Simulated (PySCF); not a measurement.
A GIAO shielding run with PySCF 2.14.0 with density-fitted response routines (density fitting, non-relativistic, gas phase) on `C#CC[C@@H]1C[SiH2]C=C[S@@]1=O`, C7H10OSSi:

```
$ OMP_NUM_THREADS=1 python probes_run.py task.json out

{"job": {"kind": "nmr", "xc": "PBE0", "basis": "pcSseg-1"}, "charge": 0, "multiplicity": 1}
C      3.585093    -0.129836    -1.489112
C      2.751211    -0.602139    -0.773066
C      1.707432    -1.151330     0.069487
C      0.353429    -0.524479    -0.261841
C      0.268897     0.957113     0.022695
Si    -1.509803     1.522400     0.499672
C     -2.643898     0.249975    -0.335620
C     -2.296301    -1.018726    -0.272317
S     -0.915430    -1.363096     0.831463
O     -1.118608    -0.330889     1.877649
H      4.329488     0.276195    -2.106356
H      1.664961    -2.236103    -0.077022
H      1.950133    -0.956045     1.118841
H      0.071913    -0.756543    -1.290601
H      0.932885     1.199099     0.851245
H      0.627879     1.507495    -0.845344
H     -1.805178     1.972612     1.849372
H     -1.731494     2.701566    -0.380233
H     -3.478808     0.561673    -0.944583
H     -2.748950    -1.868263    -0.757059
```

Hardware: 1 thread of an Arm Neoverse V1, shared host. The job also computes population analyses, field gradients, ring-centre shieldings.

(1) How large is the calculation?

(2) How long does it take, and how much memory does it need?

Results:

(1) 90 electrons, 234 basis functions and 1256 auxiliary functions.

(2) 65 s of wall time, with 16 SCF cycles and 5 response iterations; peak memory 1.1 GiB. Times on a shared host scatter by some tens of per cent.
